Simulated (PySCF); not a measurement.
An unknown is described by computed data only.

Formula: C2H8N2OSi2.

* 1H NMR: chemical shifts (computed TMS as zero) by class: 5.08 (2 H), 4.87 (2 H), 3.72 (3 H), 0.15 (1 H) ppm [GIAO PBE0/pcSseg-1]
* Polarisability: 91.4 au [B3LYP/def2-SVPD]
* NMR, other nuclei: isotropic shieldings of nuclei other than C and H, by class: -105 (1 N), 259 (1 N), 330 (1 O), 371 (1 Si), 416 (1 Si) ppm [GIAO PBE0/pcSseg-1]
* Rotational structure: rotational constants A, B, C: 5.084, 0.648, 0.585 GHz [PBE0-D3(BJ)/def2-SVP]
* Dipole: 4.46 D [B3LYP/def2-SVPD]
* 13C NMR: chemical shifts (computed TMS as zero) by class: 125.6 (1 C), 52.3 (1 C) ppm [GIAO PBE0/pcSseg-1]
* UV, first state: lowest singlet excitation: 5.68 eV (218 nm, f = 0.002) [TDDFT B3LYP/def2-SVPD]
* Triplet: lowest triplet excitation (Tamm–Dancoff): 5.43 eV [TDA B3LYP/def2-SVPD]

The electronic properties come from PySCF, for the isolated species, density fitting. Levels stand in brackets. The structure is a single PBE0-D3(BJ)/def2-SVP conformer in the gas phase; no vibrational or solvent corrections. NMR classes are plain means over equivalent atoms (diastereotopic ones count apart unless rotation or inversion swaps them), as if these changed places fast.

Q: Propose a structure and show how it fits.

A: Numbering: `[CH3:1][O:2][SiH2:3][NH:4][SiH2:5][C:6]#[N:7]`. Its formula, C2H8N2OSi2, gives 2 degrees of unsaturation: 0 rings and 2 π bonds in the structure found. 2 carbons fall into 2 classes; from least to most shielded: cyano carbon [C6] (125.6 ppm), methoxy carbon [C1] (52.3 ppm). Hydrogen classes from least to most shielded: 2 H on an oxygen-bound silicon, Si3 (5.08 ppm), 2 H on an SiH2 silicon, Si5 (4.87 ppm), 3 H on a methoxy carbon, C1 (3.72 ppm), 1 H on a nitrogen bridging silicon atoms, N4 (0.15 ppm). The other shieldings belong to: -105 ppm, cyano nitrogen [N7]; 259 ppm, nitrogen bridging silicon atoms [N4]; 330 ppm, silyl ether oxygen [O2]; 371 ppm, oxygen-bound silicon [Si3]; 416 ppm, SiH2 silicon [Si5]. S1 is mainly HOMO→LUMO (weight 0.98); the largest Löwdin shares of the orbital it empties are 0.51 on the nitrogen bridging silicon atoms, 0.12 on the oxygen-bound silicon, 0.10 on the SiH2 silicon and 0.07 on an Si–H hydrogen, of the orbital it fills 0.24 on the SiH2 silicon, 0.19 on the cyano nitrogen, 0.19 on the cyano carbon and 0.07 on the nitrogen bridging silicon atoms. By its constants the optimised geometry is an asymmetric top. Structure: `CO[SiH2]N[SiH2]C#N`. The assignments are read from this structure; whether some other isomer fits the data as well wasn't checked.

Conformer computed: `[CH3:1][O:2][SiH2:3][NH:4][SiH2:5][C:6]#[N:7]`: C1–O2–Si3–N4 180°, O2–Si3–N4–Si5 -178°, Si3–N4–Si5–C6 180°.

Wall time of the runs with 15 atoms in the input: PBE0/pcSseg-1 NMR shielding, 24 s; PBE0-D3(BJ)/def2-SVP geometry optimisation, 42 s; TDDFT B3LYP/def2-SVPD, 2.4 min. They ran on one thread (processor not recorded). This isn't a like-for-like benchmark.
